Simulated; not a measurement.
Values are calculated unless marked as measured or tabulated.
Species: Pa V. Configuration: [Rn] 5f1 (the NIST ground configuration).

Code: a radial shooting solver on a logarithmic mesh with Libxc functionals. Model: scalar-relativistic Kohn-Sham, PBE, spin-polarised, spherical densities, finite nucleus; open shells are filled with parallel spins first (spin-orbit coupling, left out, can overturn this in heavy ions); Fermi nuclear charge, rms radius 5.6995 fm.

Energy parts (eV):
| part | energy |
|---|---|
| total | -739826.41 |
| kinetic | 865130.42 |
| electron-nucleus | -1865110.73 |
| Hartree | 272706.11 |
| exchange-correlation | -12552.21 |

Orbitals (lengths in bohr, moments of r in powers of bohr):
orbital  occ.  eigenvalue (eV)      <r^2>
1s up       1        -112926.5  0.0002701
1s down     1        -112926.5  0.0002701
2s up       1        -21059.87   0.004041
2s down     1        -21059.87   0.004041
2p up       3        -17579.81   0.003591
2p down     3        -17579.81   0.003591
3s up       1        -5325.872    0.02588
3s down     1        -5325.783    0.02588
3p up       3        -4356.424    0.02762
3p down     3        -4356.330    0.02762
3d up       5        -3498.060    0.02299
3d down     5        -3497.988    0.02299
4s up       1        -1375.442     0.1199
4s down     1        -1375.382     0.1199
4p up       3        -1058.393     0.1395
4p down     3        -1058.343     0.1395
4d up       5        -733.4750     0.1526
4d down     5        -733.4220     0.1526
4f up       7        -387.3526     0.1538
4f down     7        -387.2665     0.1538
5s up       1        -332.4991     0.5196
5s down     1        -332.1903     0.5191
5p up       3        -235.1336     0.6600
5p down     3        -234.7093     0.6591
5d up       5        -131.0522     0.9249
5d down     5        -130.4953     0.9234
5f up       1         -38.2753      2.272
5f down     0         -37.6617      2.293
6s up       1         -81.5967      2.429
6s down     1         -80.9733      2.437
6p up       3         -56.9115      3.470
6p down     3         -56.4127      3.490

The highest occupied level is 5f up at -38.275 eV. Spin moment in Bohr magnetons: 1. The electron density at the nucleus is 6.298e+06 e/bohr^3 (large components only). Summed over all electrons, <r^2> = 47.49 bohr^2, which gives a Langevin (diamagnetic) susceptibility term of -37.6 x 10^-6 cm^3/mol. For comparison, the ionisation energy in NIST's Atomic Spectra Database is 44.3 eV (theoretical). In exact Kohn-Sham theory the highest level is minus the ionisation energy, but local and semilocal functionals leave it too shallow, through self-interaction and a potential that decays too fast; potentials with the right tail come closer. The spin density at the nucleus is -3.161 e/bohr^3 (1s 0.011, 2s -0.216, 3s -1.965, 4s 1.944, 5s -9.417, 6s 6.482). The density falls to 0.001 e/bohr^3 at r = 3.46 bohr.

Time and hardware: the run behind this needed 0.34 s of wall time on one thread (processor not recorded).
